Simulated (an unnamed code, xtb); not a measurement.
# Ranking isomers of C3H11ClSi2

5 gas-phase structures of C3H11ClSi2, from a drawn sample of its isomers (lower ones may exist). Each was relaxed with GFN2-xTB; where two conformers were screened, the lower at r2SCAN-D4/def2-SVP is listed:

A. `CC[C@@H]([SiH3])[SiH2]Cl`, a singlet
B. `CC(C)[Si@H]([SiH3])Cl`, a singlet
C. `C[SiH2]CC[SiH2]Cl`, a singlet
D. `CC[SiH2]C[SiH2]Cl`, a singlet
E. `C[C@@H]([SiH3])C[SiH2]Cl`, a singlet

Q: Estimate their order in r2SCAN-D4/def2-SVP energy at these geometries, lowest first.

A: Calculated order at r2SCAN-D4/def2-SVP: D (0.000), C (0.159), B (0.432), A (0.465), E (0.587) eV. Less than 1 kcal/mol parts B and A, so the order within that pair means little.

Energies above the lowest of each column, in eV; the last columns are at B3LYP-D3(BJ)/def2-SVP geometries (a dash: not run or not comparable):

| structure | GFN2-xTB | HF/STO-3G | r2SCAN-D4/def2-SVP | B3LYP-D3(BJ)/def2-SVP | CCSD(T)/def2-SVP + ΔMP2/def2-TZVPP |
| --- | --- | --- | --- | --- | --- |
| D | 0.184 | 0.002 | 0.000 | 0.000 | 0.000 |
| C | 0.233 | 0.000 | 0.159 | 0.171 | 0.139 |
| B | 0.211 | 0.239 | 0.432 | 0.393 | 0.480 |
| A | 0.007 | 0.532 | 0.465 | 0.448 | 0.473 |
| E | 0.000 | 0.530 | 0.587 | 0.552 | – |

CCSD(T)/def2-SVP + ΔMP2/def2-TZVPP puts D lowest of those it was run on; GFN2-xTB picks E. CCSD(T)/def2-SVP + ΔMP2/def2-TZVPP orders those it was run on as D (0.000), C (0.139), A (0.473), B (0.480) eV. Less than 1 kcal/mol parts A and B, so the order within that pair means little. Flexible structures stand in one conformer each, not always the lowest. B keeps a small imaginary mode. Frequencies (GFN2-xTB) were run for A, B, C, D alone. ΔMP2 is the change of the MP2 energy from the smaller to the larger basis.

Over these structures GFN2-xTB departs from r2SCAN-D4/def2-SVP by 0.264 eV on average once a common shift is removed. The r2SCAN-D4/def2-SVP energy: about 3.6 s on a shared host (unnamed code).

Hardware for the timed runs behind this: 2 threads of Intel Xeon at 2.7 GHz. The machines were shared with other jobs. The unnamed code was a development build.
